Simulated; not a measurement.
Reactions of CH7OSbSi, SMILES `C[O][SbH][SiH3]`.

Calculated with an electronic-structure code (gas phase, PBE0-D4/def2-TZVP geometries, no zero-point term in ΔE). CBS: MP2 limit from def2 TZ/QZ plus the TZ coupled-cluster correction, frozen cores. This one scheme is used for every species. Elements past krypton have def2 core potentials. For Mg, Sb outer-core shells are correlated without core-valence functions, which leaves a few kJ/mol of doubt a bond. One conformer a species, not always the lowest.

(1) Order these by ΔE at CCSD(T)/CBS, lowest first. (An estimate is asked.)
A. `C[O][SbH][SiH3]` + `[SiH3]S` → `[SiH3][S][SbH][SiH3]` + CH₃OH
B. `C[O][SbH][SiH3]` + `[CH3][Mg][CH3]` → `C[CH2][Mg][CH3]` + `[OH][SbH][SiH3]`
C. `C[O][SbH][SiH3]` → `[SiH3][SbH2]` + `C=O`
D. `C[O][SbH][SiH3]` + `CCC` → `C[O][SbH][CH](C)C` + SiH₄
E. `C[O][SbH][SiH3]` + NH₃ → `C[O][SbH][NH2]` + SiH₄

Largest T1 diagnostic: 0.015, for `C=O`.

Answers

(1) A (-0.68 eV), B (-0.32 eV), E (+0.21 eV), D (+0.43 eV), C (+1.00 eV).

Wall times of runs on species here: PBE0-D4/def2-TZVP vibrational analysis (12 runs), 4 s to 5.6 min each. They ran on 2 to 4 threads of various AMD EPYC, Arm Neoverse and Intel Xeon processors (where recorded). Some shared hosts; development build.
